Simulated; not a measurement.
Question: Name a neutral molecule of C, F, Si and H with LUMO energy (ωB97M-V/def2-TZVPP) between 1.70 and 2.00 eV and LUMO energy (PBE/def2-TZVPP) between -1.00 and -0.70 eV (PBE0-D4/def2-TZVP geometry).

Answer: `FC[SiH2]F` (1.82 eV, -0.81 eV); `C#CC[SiH2]F` (2.00 eV, -0.73 eV); `F[C@H]1C[Si@@H]1F` (1.85 eV, -0.92 eV); `CC(F)[SiH2]F` (1.77 eV, -0.81 eV); `CC1=C(F)[SiH]1F` (1.90 eV, -0.99 eV); `FC[SiH](F)F` (1.95 eV, -0.88 eV). Other molecules can fit too; these were computed, each in one conformer that needn't be the lowest.

Wall times of runs on species here: PBE0-D4/def2-TZVP vibrational analysis (4 runs), 1.7 to 3 min each. They ran on 2 to 4 threads of Arm Neoverse V1 (where recorded). Some shared hosts; development build.
